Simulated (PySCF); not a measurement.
**Excitation energy of Po by level of theory**

Po [Xe] 4f14 5d10 6s2 6p4 (3P) → Po [Xe] 4f14 5d10 6s2 6p3 7s1 (5S), as a difference of total energies. Computed with PySCF 2.14 in aug-cc-pVQZ-PP with ECP60MDF, with scalar relativity through the core potential. Correlated levels: valence: 5s2 5p6 5d10 frozen. The calculations carry no spin-orbit coupling.

| method | excitation energy (cm⁻¹) |
| --- | --- |
| UHF | 32280 |
| MP2 (valence) | 35783 |
| SCS-MP2 (valence) | 37443 |
| CCSD (valence) | 36594 |
| CCSD(T) (valence) | 36691 |

Spin-orbit coupling is strong in these open shells (close to jj coupling). The scalar numbers leave it out and a first-order estimate fails, so it can dominate the gap to the real levels.

The promoted electron is Rydberg-like, and one or two diffuse shells describe it only roughly, which tends to raise the upper state.
